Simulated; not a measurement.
```yaml
crystal:
  periodic: [false, false, false]
  atoms:
    - {symbol: C, position_ang: [-1.777636, -1.425931, 1.057860]}
    - {symbol: O, position_ang: [-1.777241, -0.579613, -0.056269]}
    - {symbol: Al, position_ang: [-0.615889, 0.382733, -0.790549]}
    - {symbol: O, position_ang: [-1.006382, 1.285365, -2.159351]}
    - {symbol: O, position_ang: [0.941680, 0.462396, -0.180391]}
    - {symbol: Si, position_ang: [2.505299, 0.810498, 0.080054]}
    - {symbol: H, position_ang: [-2.519645, -1.085350, 1.787156]}
    - {symbol: H, position_ang: [-2.045116, -2.443553, 0.755652]}
    - {symbol: H, position_ang: [-0.802253, -1.464211, 1.556967]}
    - {symbol: H, position_ang: [-1.883011, 1.272458, -2.539553]}
    - {symbol: H, position_ang: [3.002037, 0.030950, 1.245233]}
    - {symbol: H, position_ang: [3.323880, 0.459903, -1.111364]}
    - {symbol: H, position_ang: [2.674676, 2.259656, 0.369454]}
basis:
  gaussian: {orbitals: aug-pcseg-2, final_grid: {core_spheres: 20, valence_spheres: 16, degree: 47}}
magnetization: {spin_polarized: true, initial_magnetization: 3}
hamiltonian: {xc: {name: wPBEh}}
```

```sh
$ dft run in.yaml --threads 2 --pin off --events-out ev --progress --plain --max-ram 20480MiB --backend cuda --devices 0, --max-vram 18GiB
```

Shortened log:

```
Error: a molecule whose nuclei and cores have a total charge of 64 cannot have a net charge of 0 together with 3 unpaired electrons
```

(1) What is wrong with this run?

Results:

(1) The number of unpaired electrons doesn't fit the electron count. The input was rejected before any iteration.
